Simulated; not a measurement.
Fm2+, configuration [Rn] 5f12. Calculated with a radial shooting solver on a logarithmic mesh with Libxc functionals: Dirac Kohn-Sham, XLYP, spin-unpolarised, spherical densities, finite nucleus; open shells are shared between the two j in proportion to 2j + 1; Fermi nuclear charge, rms radius 5.89 fm (estimated from 0.836 A^(1/3) + 0.57 fm).

Normalised radial functions P(r) = r R(r) (large component), r in bohr:

| r | 5d5/2 |
|---|---|
| 0.001632 | 0.0001 |
| 0.002194 | 0.0002 |
| 0.00295 | 0.0005 |
| 0.003966 | 0.0011 |
| 0.005332 | 0.0026 |
| 0.007111 | 0.0057 |
| 0.009561 | 0.0124 |
| 0.01285 | 0.0263 |
| 0.01728 | 0.0539 |
| 0.02324 | 0.1051 |
| 0.03124 | 0.1916 |
| 0.04167 | 0.3145 |
| 0.05602 | 0.4595 |
| 0.07531 | 0.5495 |
| 0.1013 | 0.4546 |
| 0.1361 | 0.0748 |
| 0.183 | -0.4747 |
| 0.2441 | -0.7718 |
| 0.3282 | -0.4134 |
| 0.4413 | 0.5006 |
| 0.5933 | 1.2479 |
| 0.7977 | 1.2643 |
| 1.064 | 0.7813 |
| 1.43 | 0.3037 |
| 1.923 | 0.0726 |
| 2.586 | 0.0097 |
| 3.476 | 0.0006 |
| 4.674 | 0.0000 |

5d5/2: eigenvalue -144.62 eV, 2 radial nodes at r = 0.142, 0.379 bohr, <r> = 0.756 bohr, 90 % of the charge inside 1.10 bohr.

Time and hardware: the calculation behind this needed 0.19 s of wall time on one thread (processor not recorded).
